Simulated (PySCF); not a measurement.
Level of theory: PBE0-D4/def2-TZVP // PBE0-D4/def2-SVP in PySCF. All species are isolated molecules in the gas phase. One relaxed conformer stands for a flexible species; it need not be the lowest. Excitations are Tamm–Dancoff values on a coarser integration grid. The basis has no diffuse functions, so Rydberg states are missing or too high.

Reference species (SMILES): `C[CH2][Sn]([O]C)([O]C)[O]C` (neutral, multiplicity 1).

```
Quantity                Value
-------------------  --------
T1 excitation (TDA)   4.85 eV
S1–T1 gap (TDA)       0.51 eV
HOMO                 -7.46 eV
```

Changed species: `C[O][Sn]([O]C)([O]C)[O]C` (0 of 4 OCH3 replaced by C2H5; the reference has 1 of 4 OCH3 replaced by C2H5).

### Question
Give the shifts of the T1 excitation (TDA), S1–T1 gap (TDA) and HOMO.

### Answer
the T1 excitation (TDA) falls by 0.44 eV, to 4.41 eV; the S1–T1 gap (TDA) drops by 0.12 eV, to 0.39 eV; the HOMO falls by 0.49 eV, to -7.95 eV.
